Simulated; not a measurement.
```xyz
8

C    -0.700   -1.195   -0.185
S     0.370   -0.213   -1.279
Ga    0.982    1.467   -0.042
Cl    0.163    1.542    1.946
H    -1.088   -0.596    0.636
H    -1.528   -1.565   -0.788
H    -0.137   -2.037    0.214
H     1.938    2.597   -0.503
```

Total charge 0; spin multiplicity 1.

**Question.** List the PBE0/def2-TZVPP orbital energies in eV (the Gaussian-basis code of the program). (An estimate is asked.)

**Answer.** The program gave: Occupied: -10148.02, -2767.11, -2422.55, -1253.86, -1110.04, -1109.95, -1109.92, -279.11, -258.95, -217.87, -197.21, -197.11, -197.09, -161.70, -161.61, -161.54, -152.16, -105.13, -104.95, -104.87, -24.41, -24.20, -24.15, -24.07, -24.06, -22.29, -21.72, -17.88, -13.12, -12.27, -12.16, -10.81, -9.80, -9.32, -9.09, -8.36, -7.41. Lowest empty: -1.30, -0.50, 0.34, 1.57, 2.34, 2.76, 3.09, 3.51.
